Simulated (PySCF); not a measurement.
Computed NMR parameters against published values

Mapped SMILES: `[CH3:1][C:2]([CH3:3])([CH3:4])[S:5](=[O:6])(=[O:7])[OH:8]` (H(Xn): hydrogen on atom n).

Measured values that the calculation should reproduce: δ ¹³C C2 55.9; C1/C3/C4 25.0 ppm (measured; solution, not stated per compound (mostly CDCl3 or CCl4); Pretsch, Buehlmann, Badertscher, Structure Determination of Organic Compounds, 4th ed. (2009)).

PySCF 2.14 calculation with GIAO HF/pcSseg-1 shieldings and coordinates at the PBE0-D3(BJ)/def2-SVP level; relativity neglected, one computed conformer, fast rotation and ring inversion assumed for equivalent nuclei, isolated molecule.

(1) Set the calculated values beside the experiment.

(2) How far are the unscaled ¹³C shifts from the references?

Answers

(1) 
Reference values: measured (solution, not stated per compound (mostly CDCl3 or CCl4); Pretsch, Buehlmann, Badertscher, Structure Determination of Organic Compounds, 4th ed. (2009)).
```csv
atoms,quantity,reference,computed,"computed, scaled"
C2,δ ¹³C,55.9,55.1,53.7
C1/C3/C4,δ ¹³C,25.0,22.0,23.1
```

Computed shifts are σ(ref) − σ with the named reference compound (TMS for H and C) calculated as an isolated molecule at the same level. The measured values may be among those fitted. Scaled to experiment by linear calibration (H and C: mostly CDCl3 data, vs TMS): ¹³C: δ = 179.24 − 0.925σ (rms 2.1 ppm, 47 shifts, 3.7 ppm with the 4 outliers that the fit left out). Occasional misses reach two or three times the rms, and more in compound classes unlike the fitted ones.

(2) Mean signed difference -1.90 ppm, mean absolute 1.90 ppm over 2 comparisons; the largest is -3.0 ppm at C1/C3/C4 (methyl carbon).

2 of the 4 published NMR values on file for this molecule are compared.

The HF/pcSseg-1 NMR shielding run behind this (18 atoms in its input) needed 15 s of wall time on one thread (processor not recorded).
